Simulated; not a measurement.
Intended: cyclopropene (C$_{3}$H$_{4}$), singlet, geometry from GFN2-xTB, HF/def2-SV(P).

Here is a job for the program.
Input:
```yaml
crystal:
  atoms:
    - {symbol: C, position_ang: [-0.02398035, -0.00988421, 0.85291858]}
    - {symbol: C, position_ang: [0.01415246, -0.64253561, -0.50675464]}
    - {symbol: C, position_ang: [0.01392072, 0.65410679, -0.49173477]}
    - {symbol: H, position_ang: [0.86570208, -0.01692030, 1.47406113]}
    - {symbol: H, position_ang: [-0.94715748, -0.01665393, 1.42309451]}
    - {symbol: H, position_ang: [0.02873121, -1.56595013, -1.03014057]}
    - {symbol: H, position_ang: [0.02816727, 1.58940251, -0.99359004]}
basis:
  gaussian:
    orbitals: def2-SV_P_.json
hamiltonian:
  xc: hf
```
The basis file holds def2-SV(P) in the JSON format of the Basis Set Exchange.

The log (banner, timings and long lists left out):

```
Error: YAML parse error: error: line 2 column 3: crystal: missing field `lattice` (a structure is typed as `lattice` and `atoms`, a molecule's as `atoms` in Å alone, or read from a run's directory, `checkpoint`)
 --> <input>:2:3
  |
1 | crystal:
2 |   atoms:
  |   ^ crystal: missing field `lattice` (a structure is typed as `lattice` and `atoms`, a molecule's as `atoms` in Å alone, or read from a run's directory, `checkpoint`)
3 |     - {symbol: C, position_ang: [-0.02398035, -0.00988421, 0.852918…
4 |     - {symbol: C, position_ang: [0.01415246, -0.64253561, -0.506754…
  |
```

### Question
Diagnose this run.

### Answer
periodic was left out. The program stops before any SCF cycle: `Error: YAML parse error: error: line 2 column 3: crystal: missing field 'lattice' (a structure is typed as 'lattice' and 'atoms', a molecule's as 'atoms' in Å alone, or read from a run's directory, 'checkpoint')`. Mend: periodic: [false, false, false].
```diff
 crystal:
+  periodic: [false, false, false]
   atoms:
```
The mended run converges to -115.72815 Eh.
